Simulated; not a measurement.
A set of 12 reactions (group exchange), with CCSD(T)/CBS values in kJ/mol:

| reaction | ΔE |
| --- | --- |
| `[CH3][AlH][SiH2][AlH2]` + `C=CNC` → `CN[SiH2][AlH2]` + `C=[CH][AlH][CH3]` | -47.3 |
| `F[Si](F)([SiH3])Cl` + `C=CC(=C)N` → `C=C[Si](F)(F)[SiH3]` + `C=C(N)Cl` | 149.7 |
| `[OH][Al]([OH])[F]` + `C=C=CN` → `[OH][AlH][OH]` + `NC=C=CF` | 265.8 |
| `CB(F)[SeH]` + `CC(=S)CCl` → `CB(F)CCl` + `CC(=S)[SeH]` | 59.2 |
| `CC[SiH]([SiH3])Cl` + `CCCCN` → `N[SiH]([SiH3])Cl` + `CCCCCC` | -94.4 |
| `[SiH3]CI` + `C[CH2][GeH3]` → `C[CH]([SiH3])[GeH3]` + `CI` | -1.0 |
| `C=[N][AlH][SiH3]` + `[OH][GeH2][SiH3]` → `[OH][GeH2][SiH2][SiH3]` + `C=[N][AlH2]` | 0.4 |
| `B[SiH2][SiH](C)N` + `[CH2]1[NH][AlH]1` → `B[SiH2][CH]1[NH][AlH]1` + `C[SiH2]N` | 2.1 |
| `C[SiH](O)[SbH2]` + `[GaH3]` → `C[SiH](O)[GaH2]` + `[SbH3]` | 28.7 |
| `CC[SiH]([SiH3])Cl` + `N=C(O)CO` → `CC[SiH](O)[SiH3]` + `N=C(Cl)CO` | 28.8 |
| `CO[Si](S)(Cl)OC` + `OC(F)(F)Cl` → `CO[Si](S)(Cl)Cl` + `COC(O)(F)F` | -42.9 |
| `CO[SiH2]C` + `NC(F)S` → `CO[SiH2]S` + `CC(N)F` | -96.1 |

Calculated with an electronic-structure code (gas phase, PBE0-D4/def2-TZVP geometries, no zero-point term in ΔE). CCSD(T)/CBS adds triple-zeta CCSD(T) − MP2 to the extrapolated MP2 energy (def2 sets, frozen cores). This one scheme is used for every species. Functionals use def2-TZVPP. B3LYP here is the variant with VWN-RPA as its local correlation; programs differ in this. Elements past krypton have def2 core potentials. For Ga, Ge, I, Sb, Se outer-core shells are correlated without core-valence functions, which leaves a few kJ/mol of doubt a bond. Scalar relativity is left out up to krypton. One conformer a species, not always the lowest.

Give the mean, mean absolute and largest difference (level minus CCSD(T)/CBS, kJ/mol) for: r2SCAN-D4, B3LYP-D4, B2PLYP, PBE, r2SCAN, PBE0, B3LYP, HF/def2-TZVPP, CCSD(T)/def2-TZVPP, HF/def2-QZVPP, MP2/def2-QZVPP, HF/CBS(def2), MP2/CBS(def2), CCSD/CBS(def2). (An estimate is asked.)

Computed: 
```tsv
level	mean	mean absolute	largest
r2SCAN-D4	1.1	5.4	20.3
B3LYP-D4	-0.6	4.9	-16.7
B2PLYP	-0.6	2.9	-8.6
PBE	1.9	11.4	36.2
r2SCAN	1.1	5.6	20.9
PBE0	2.0	8.3	28.1
B3LYP	-0.3	6.2	-17.8
HF/def2-TZVPP	-1.2	6.3	14.8
CCSD(T)/def2-TZVPP	-0.5	1.7	-5.6
HF/def2-QZVPP	-1.1	6.3	14.1
MP2/def2-QZVPP	-0.4	3.8	8.6
HF/CBS(def2)	-1.1	6.3	14.0
MP2/CBS(def2)	-0.2	4.2	9.7
CCSD/CBS(def2)	0.0	1.5	3.4
```

The largest T1 diagnostic in the set is 0.015, for `C=[N][AlH][SiH3]` (customary mark 0.02).

CCSD(T)/CBS is a level of theory with its own doubt, and the functionals carry their triple-zeta basis error, so these figures describe this set and don't rank the functionals.

Wall times of runs on species here (4 to 20 atoms): PBE0-D4/def2-TZVPP single point (47 runs), 0.35 to 15 s each on 2 to 4 threads, plus one NVIDIA H100 GPU for 7 of the runs; r2SCAN-D4/def2-TZVPP single point (47 runs), 0.75 to 15 s each on 2 to 4 threads, plus one NVIDIA H100 GPU for 7 of the runs; CCSD(T)/def2-QZVPP single point (6 runs), 8.5 to 63 s each on 2 to 4 threads, plus one NVIDIA H100 GPU for 2 of the runs; PBE0-D4/def2-TZVP vibrational analysis (31 runs), 3.5 s to 4.6 min each on 2 to 4 threads, plus one NVIDIA H100 GPU for one of the runs. They ran on various AMD EPYC, Arm Neoverse and Intel Xeon processors (where recorded). Some hosts and some GPUs were shared, and the program was a development build.
